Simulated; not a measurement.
Reactions of `C[SiH](Cl)[GeH3]`.

Calculated with an electronic-structure code (gas phase, PBE0-D4/def2-TZVP geometries, no zero-point term in ΔE). CCSD(T)/CBS adds triple-zeta CCSD(T) − MP2 to the extrapolated MP2 energy (def2 sets, frozen cores). This one scheme is used for every species. DFT in def2-TZVPP. Open shells (•) are unrestricted, without spin–orbit coupling. For Ge outer-core shells are correlated without core-valence functions, which leaves a few kJ/mol of doubt a bond. Scalar relativity is left out up to krypton. One conformer a species, not always the lowest.

| reaction | CCSD/CBS(def2) (kcal/mol) | HF/CBS(def2) (kcal/mol) | PBE0-D4 (kcal/mol) | B2PLYP (kcal/mol) | CCSD(T)/CBS(def2) (kcal/mol) |
| --- | --- | --- | --- | --- | --- |
| `C[SiH](Cl)[GeH3]` + H–F → `F[SiH](Cl)[GeH3]` + CH₄ | -31.9 | -37.7 | -30.0 | -34.1 | -31.2 |
| `C[SiH](Cl)[GeH3]` + `C=N` → `C=N[SiH](C)Cl` + GeH₄ | -9.8 | -13.9 | -8.4 | -11.1 | -9.7 |
| `C[SiH](Cl)[GeH3]` + H₂S → `C[SiH](S)Cl` + GeH₄ | -11.6 | -13.7 | -11.4 | -12.4 | -11.8 |
| `C[SiH](Cl)[GeH3]` + H₂ → `C[SiH2][GeH3]` + HCl | 18.5 | 15.9 | 18.9 | 18.2 | 19.3 |
| `C[SiH](Cl)[GeH3]` → `[CH3][GeH3]` + `[SiH]Cl` | 54.2 | 49.4 | 58.6 | 52.2 | 54.9 |
| `C[SiH](Cl)[GeH3]` + CH₃OH → `CO[SiH](C)Cl` + GeH₄ | -23.1 | -28.1 | -20.0 | -24.0 | -22.7 |
| `C[SiH](Cl)[GeH3]` + `SBS` → `CSBS` + `Cl[SiH2][GeH3]` | 13.9 | 12.5 | 13.6 | 13.3 | 13.8 |
| `C[SiH](Cl)[GeH3]` → `[GeH3]`• + `C[SiH]Cl`• | 77.0 | 53.2 | 74.2 | 72.6 | 78.7 |
| `C[SiH](Cl)[GeH3]` + `SS` → `S[S][GeH3]` + `C[SiH2]Cl` | -7.4 | -10.5 | -6.3 | -8.3 | -7.4 |
| `C[SiH](Cl)[GeH3]` + `C#N` → `C[SiH]([GeH3])C#N` + HCl | 13.1 | 13.5 | 12.6 | 12.4 | 12.8 |

Largest T1 diagnostic: 0.014, for `SBS`.

Wall times of runs on species here (2 to 12 atoms): PBE0-D4/def2-TZVPP single point (26 runs), 0.05 to 11 s each; PBE0-D4/def2-TZVP vibrational analysis (25 runs), 0.15 s to 5.5 min each. They ran on 2 to 4 threads of various AMD EPYC, Arm Neoverse and Intel Xeon processors (where recorded). Some hosts were shared with other jobs. The program was a development build.
